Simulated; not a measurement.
Frontier orbitals of CH4FOSb, SMILES `C[O][SbH][F]`.

```xyz
8

C    -0.2539    0.0842   -1.0414
O     0.9957   -0.1319   -0.4174
Sb    1.1280   -0.3576    1.4999
F     0.2138    1.2569    1.9947
H    -0.6803    1.0514   -0.7593
H    -0.0933    0.0728   -2.1219
H    -0.9747   -0.7023   -0.7851
H    -0.3352   -1.2735    1.6304
```

Total charge 0; spin multiplicity 1. Correlated methods include outer-core shells of Sb, which these sets cover unevenly. Sb: def2 effective core potential. All single points use the PBE0-D4/def2-TZVP geometry. It is one conformer, not always the lowest. Basis def2-TZVPP.

Orbital energies of one run (eV). Highest occupied ones, from the top: -6.62, -6.86, -7.24, -8.89, -9.09, -9.75, -10.80, -10.92, -11.18, -14.19, -16.82, -24.95, -27.97, -33.62. Empty: -1.93, -1.50, 0.15, 1.22, 2.08, 2.44.

(1) Which functional gave them?
A. LC-ωPBE
B. revPBE
C. r2SCANh
D. HSE06 (plane-wave form)

## Answers

(1) B. HOMO energies: revPBE -6.62, LC-ωPBE -10.58, r2SCANh -7.51, HSE06 -7.60 eV.

LC-ωPBE has ω = 0.4 bohr⁻¹.

Wall-clock times of runs on this molecule (8 atoms): PBE0-D4/def2-TZVPP single point, 2.6 s; PBE0-D4/def2-TZVP relaxation, 45 s; PBE0-D4/def2-TZVP vibrational analysis, 1.7 min. They ran on 2 threads (processor not recorded). The program was a development build.
